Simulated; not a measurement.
Nudged elastic band run: C₂H₈BN

input.yaml

```yaml
crystal:
  periodic: [false, false, false]
  atoms:
    - { symbol: C, position_ang: [-1.852649, 0.712432, 0.295607] }
    - { symbol: B, position_ang: [-0.390426, 0.498693, -0.283627] }
    - { symbol: "N", position_ang: [0.470299, -0.478747, 0.212958] }
    - { symbol: C, position_ang: [1.816496, -0.765976, -0.219272] }
    - { symbol: H, position_ang: [-2.124606, 0.01058, 1.088531] }
    - { symbol: H, position_ang: [-2.594689, 0.625157, -0.504067] }
    - { symbol: H, position_ang: [-1.952676, 1.727259, 0.694025] }
    - { symbol: H, position_ang: [0.011454, 1.198147, -1.183237] }
    - { symbol: H, position_ang: [0.14997, -1.06629, 0.957425] }
    - { symbol: H, position_ang: [2.539421, -0.629447, 0.589716] }
    - { symbol: H, position_ang: [1.913759, -1.792345, -0.58344] }
    - { symbol: H, position_ang: [2.090546, -0.094663, -1.030619] }
basis:
  gaussian: { orbitals: def2-SVP }
hamiltonian:
  xc: hf
neb:
  order_check: false
  images: 7
  f_tol: 0.03
  max_iterations: 41
  initial_path: idpp
  final_atoms:
    - { symbol: C, position_ang: [-1.84752854, 0.72081516, 0.30719607] }
    - { symbol: B, position_ang: [-0.32879721, 0.59528482, -0.13699839] }
    - { symbol: "N", position_ang: [0.42139489, -0.55611628, 0.09556421] }
    - { symbol: C, position_ang: [1.80067778, -0.79114789, -0.25642286] }
    - { symbol: H, position_ang: [-1.97261842, 1.57079657, 0.98550749] }
    - { symbol: H, position_ang: [-2.24142988, -0.1695712, 0.80448663] }
    - { symbol: H, position_ang: [-2.47860845, 0.93022203, -0.56231721] }
    - { symbol: H, position_ang: [0.21438182, 1.51764442, -0.69733241] }
    - { symbol: H, position_ang: [-0.01622196, -1.32795743, 0.55893609] }
    - { symbol: H, position_ang: [2.4157648, -0.9874729, 0.62580697] }
    - { symbol: H, position_ang: [1.90580296, -1.64373547, -0.9325566] }
    - { symbol: H, position_ang: [2.20408122, 0.08603817, -0.75786999] }
```

Command:

```bash
$ dft run input.yaml --threads 1 --pin off --max-ram 2048MiB --backend cpu --events-out ev --progress --plain --runs-dir out
```

Output, in part (warnings, iteration lines, the closing report on the highest movable image, with atoms numbered from 0):

```
NEB end point (image 0): max|allowed force component| = 8.533e-3 eV/Å (the criterion of neb.relax_end_points is 1.000e-2)
NEB end point (image 8): max|allowed force component| = 8.046e-3 eV/Å (the criterion of neb.relax_end_points is 1.000e-2)
NEB iter   1: max|band force component| = 8.417e-1 eV/Å  barrier→ = 0.0873 eV  barrier← = 0.0874 eV  Δτ_max = 0.0715 Å  (234 SCF iters)
NEB iter   2: max|band force component| = 2.105e-1 eV/Å  barrier→ = 0.0487 eV  barrier← = 0.0488 eV  CI = image 4  Δτ_max = 0.0362 Å  (151 SCF iters)
NEB iter   3: max|band force component| = 7.514e-2 eV/Å  barrier→ = 0.0464 eV  barrier← = 0.0465 eV  CI = image 4  Δτ_max = 0.0120 Å  (154 SCF iters)
NEB iter   4: max|band force component| = 5.831e-2 eV/Å  barrier→ = 0.0463 eV  barrier← = 0.0464 eV  CI = image 4  Δτ_max = 0.0044 Å  (162 SCF iters)
NEB iter   5: max|band force component| = 1.318e-2 eV/Å  barrier→ = 0.0463 eV  barrier← = 0.0464 eV  CI = image 4  Δτ_max = 0.0000 Å  (348 SCF iters)
Total energy: -4338.97339187 eV, -159.4543310895 hartree
Atom 0 at    -1.778235     0.820692     0.443417 Å, force    -0.000213    -0.002380     0.000081 eV/Å
Atom 1 at    -0.296979     0.640987    -0.115262 Å, force     0.000673     0.004926     0.002281 eV/Å
Atom 2 at     0.392019    -0.560648     0.051525 Å, force     0.001989    -0.001029    -0.001333 eV/Å
Atom 3 at     1.728058    -0.873984    -0.394126 Å, force    -0.001616    -0.000780     0.000337 eV/Å
Atom 4 at    -1.808530     0.663409     1.526813 Å, force     0.000636    -0.001014    -0.000141 eV/Å
Atom 5 at    -2.454511     0.082455    -0.000461 Å, force    -0.001022    -0.000818     0.000291 eV/Å
Atom 6 at    -2.191356     1.809855     0.241901 Å, force     0.000656     0.001539    -0.001110 eV/Å
Atom 7 at     0.273501     1.532730    -0.696483 Å, force    -0.000894    -0.001196    -0.000974 eV/Å
Atom 8 at    -0.060935    -1.314025     0.530853 Å, force    -0.000435     0.000568     0.000450 eV/Å
Atom 9 at     2.385608    -1.126054     0.442162 Å, force    -0.000404    -0.000202     0.000114 eV/Å
Atom 10 at     1.735537    -1.717313    -1.089807 Å, force     0.000188     0.000177    -0.000252 eV/Å
Atom 11 at     2.152720    -0.013304    -0.906533 Å, force     0.000440     0.000210     0.000257 eV/Å
Dipole moment:     0.120031    -0.309678     0.067246 e Å
```

The forces met the threshold. A vibrational analysis at the climbing image gives one clearly imaginary mode, 157i cm⁻¹: a first-order saddle point.

Final band (atoms are numbered from 1 in the order of the input):

```
image  path coordinate (Å)  energy (kcal/mol)  dihedral H6–C1–B2–N3 (°)
    0                 0.00                0.0                      -124
    1                 0.41                0.1                      -108
    2                 0.83                0.5                       -92
    3                 1.24                0.9                       -75
    4                 1.65                1.1                       -59
    5                 2.06                0.9                       -44
    6                 2.46                0.5                       -29
    7                 2.86                0.1                       -14
    8                 3.26                0.0                         0
```

Run time: 3.2 min on 1 thread of Intel(R) Xeon(R) Processor @ 2.50GHz (Skylake/Cascade Lake), with other jobs on the host, peak memory 0.18 GiB.
